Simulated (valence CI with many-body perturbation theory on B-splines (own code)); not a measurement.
Energy levels of Ds²⁷⁺

Calculated by configuration interaction combined with many-body perturbation theory (CI+MBPT): five valence electrons over a frozen Dirac-Fock core [Xe] 4f14 5d10, a basis of 7 s, 7 p, 7 d, 7 f, 4 g, 2 h functions for each j, with the one-electron correlation potential Σ1, the two-electron term Σ2, the three-electron term Σ3, Breit, model QED; selected CI, second order for the rest, scaled by the run's own slope (own B-spline code, finite nucleus).

The last digits are not significant, and no measured levels were compared; by estimate large intervals hold to a few tenths of a per cent, small ones and those within an open d or f shell to about a per cent. Among the levels kept, up to 960 cm⁻¹ of a level comes from second order outside the variational space, and about a tenth of that is noise between levels of different J, which matters for small intervals. The start configuration was taken from a lighter ion of the sequence.

Levels 1 to 45 of 203, with energies above the lowest level, (5f5/2^4 6s) J=7/2. "Leading %" is the weight of the configuration and term that name the level; weights of strongly mixed levels are sums over their largest components and can fall short. In the jj column 3d3/2^4 stands for four electrons in 3d with j = 3/2. Lifetimes count E1, E2, E3, M1 and M2 decay at the calculated energies, and are blank where another channel may lead or the interval is too uncertain; long ones can be off by a factor of two.

```csv
No.,Configuration,Term,J,E (cm⁻¹),Leading %,Second component,Lifetime,Leading jj
1,5f⁴6s,⁶I,7/2,0.0,54,34 % 5f⁴6s ⁴H,,5f5/2^4 6s (85 %)
2,5f³6s²,⁴I°,9/2,9674,62,30 % 5f³6s² ²H°,8.79 s,5f5/2^3 6s^2 (95 %)
3,5f⁴6s,⁶I,9/2,13018,32,23 % 5f⁴6s ⁴H,11.3 ms,5f5/2^4 6s (83 %)
4,5f⁴6s,⁴F,3/2,24416,41,19 % 5f⁴6s ⁶G,39.5 s,5f5/2^4 6s (93 %)
5,5f⁴6s,⁴F,5/2,28931,23,17 % 5f⁴6s ⁴D,343 ms,5f5/2^4 6s (90 %)
6,5f⁵,⁴G°,5/2,29247,32,18 % 5f⁵ ⁶H°,3.82 ms,5f5/2^5 (80 %)
7,5f³6s²,²D°,3/2,34140,41,36 % 5f³6s² ⁴F°,5.21 ms,5f5/2^3 6s^2 (95 %)
8,5f⁴6s,⁶I,11/2,49570,66,16 % 5f⁴6s ⁴H,384 μs,5f5/2^3 5f7/2 6s (86 %)
9,5f⁴6s,⁶I,9/2,52412,48,13 % 5f⁴6s ²H,233 μs,5f5/2^3 5f7/2 6s (76 %)
10,5f³6s²,⁴G°,5/2,54084,38,27 % 5f³6s² ²F°,1.27 ms,5f5/2^3 6s^2 (79 %)
11,5f⁴6s,⁶F,1/2,58141,69,28 % 5f⁴6s ⁴D,731 μs,5f5/2^3 5f7/2 6s (94 %)
12,5f⁴6s,⁴G,7/2,61138,27,21 % 5f⁴6s ⁶I,350 μs,5f5/2^3 5f7/2 6s (85 %)
13,5f³6s²,⁴I°,11/2,61218,86,11 % 5f³6s² ²H°,235 μs,5f5/2^2 5f7/2 6s^2 (96 %)
14,5f⁴6s,⁶F,3/2,63762,38,26 % 5f⁴6s ⁶G,248 μs,5f5/2^3 5f7/2 6s (93 %)
15,5f⁴6s,⁶I,13/2,65280,41,30 % 5f⁴6s ⁴K,5.41 ms,5f5/2^3 5f7/2 6s (80 %)
16,5f⁴6s,⁶G,5/2,66713,42,25 % 5f⁴6s ⁴G,453 μs,5f5/2^3 5f7/2 6s (95 %)
17,5f⁴6s,⁴P,1/2,67519,45,34 % 5f⁴6s ⁶D,5.71 ms,5f5/2^4 6s (86 %)
18,5f⁴6s,⁴I,9/2,71101,43,14 % 5f⁴6s ⁴G,301 μs,5f5/2^3 5f7/2 6s (97 %)
19,5f⁴6s,⁴K,15/2,71868,32,21 % 5f⁴6s ⁴L,94.6 ms,5f5/2^3 5f7/2 6s (88 %)
20,5f⁴6s,⁶F,7/2,71962,37,24 % 5f⁴6s ⁴F,295 μs,5f5/2^3 5f7/2 6s (90 %)
21,5f⁵,⁶H°,7/2,72619,42,33 % 5f⁵ ⁴G°,144 μs,5f5/2^4 5f7/2 (86 %)
22,5f⁴6s,⁶S,5/2,74109,27,27 % 5f⁴6s ⁴P,545 μs,5f5/2^3 5f7/2 6s (89 %)
23,5f⁴6s,⁴K,11/2,74841,47,28 % 5f⁴6s ⁴I,648 μs,5f5/2^3 5f7/2 6s (92 %)
24,5f³6s²,²G°,9/2,75162,33,26 % 5f³6s² ⁴I°,62.2 μs,5f5/2^2 5f7/2 6s^2 (91 %)
25,5f⁵,⁶H°,5/2,77148,22,11 % 5f⁵ ⁴D°,162 μs,5f5/2^4 5f7/2 (68 %)
26,5f⁴6s,⁴K,17/2,78516,28,22 % 5f⁴6s ²L,135 ms,5f5/2^3 5f7/2 6s (89 %)
27,5f⁵,⁴F°,3/2,79608,24,23 % 5f⁵ ⁶F°,133 μs,5f5/2^4 5f7/2 (64 %)
28,5f⁴6s,⁴L,13/2,81755,40,20 % 5f⁴6s ²K,2.56 ms,5f5/2^3 5f7/2 6s (88 %)
29,5f³6s²,²K°,13/2,82616,44,37 % 5f³6s² ⁴I°,3.81 ms,5f5/2^2 5f7/2 6s^2 (81 %)
30,5f⁴6s,²G,7/2,82779,33,19 % 5f⁴6s ⁶G,106 μs,5f5/2^3 5f7/2 6s (85 %)
31,5f⁴6s,⁴F,3/2,83586,34,33 % 5f⁴6s ²D,151 μs,5f5/2^3 5f7/2 6s (92 %)
32,5f⁴6s,⁴M,15/2,84149,35,32 % 5f⁴6s ²L,18.8 ms,5f5/2^3 5f7/2 6s (94 %)
33,5f³6s²,⁴F°,5/2,85241,54,14 % 5f³6s² ²D°,93.0 μs,5f5/2^2 5f7/2 6s^2 (76 %)
34,5f³6s²,²G°,7/2,85442,47,28 % 5f³6s² ⁴F°,22.4 μs,5f5/2^2 5f7/2 6s^2 (88 %)
35,5f³6s²,⁴S°,3/2,85964,30,20 % 5f³6s² ²P°,330 μs,5f5/2^2 5f7/2 6s^2 (68 %)
36,5f⁵,⁶F°,1/2,86580,40,31 % 5f⁵ ⁴D°,156 μs,5f5/2^4 5f7/2 (81 %)
37,5f⁴6s,⁴G,5/2,87211,40,15 % 5f⁴6s ⁴F,14.9 μs,5f5/2^3 5f7/2 6s (91 %)
38,5f⁴6s,²F,5/2,88229,29,23 % 5f⁴6s ⁴G,40.8 μs,5f5/2^3 5f7/2 6s (85 %)
39,5f⁴6s,⁴G,11/2,88917,27,14 % 5f⁴6s ²H,316 μs,5f5/2^3 5f7/2 6s (81 %)
40,5f³6s²,²L°,15/2,90120,18,18 % 5f³6s² ²K°,5.73 ms,5f5/2^4 5f7/2 (56 %)
41,5f⁴6s,⁴F,3/2,91749,21,18 % 5f⁴6s ²P,38.8 μs,5f5/2^3 5f7/2 6s (93 %)
42,5f⁵,⁶H°,9/2,92623,31,15 % 5f⁵ ²H°,192 μs,5f5/2^4 5f7/2 (74 %)
43,5f⁴6s,⁴I,9/2,94742,23,14 % 5f⁴6s ²H,409 μs,5f5/2^3 5f7/2 6s (90 %)
44,5f⁴6s,⁶G,9/2,96019,19,19 % 5f⁴6s ⁶F,614 μs,5f5/2^3 5f7/2 6s (75 %)
45,5f³6s²,⁴G°,7/2,96713,57,12 % 5f⁵ ⁶H°,82.6 μs,5f5/2^2 5f7/2 6s^2 (77 %)
```

Where two levels of one J and parity lie close, their mixing, g and order are uncertain.

The ionisation energy to 5f⁴ ⁵I4 of the next ion comes out as 710.95 eV. All 203 levels together are meant to be complete up to 191500 cm⁻¹.

Timing: the calculation behind this needed 23 min on one thread of Intel Xeon at 2.3 GHz. The host was shared with other jobs, which can slow a run.
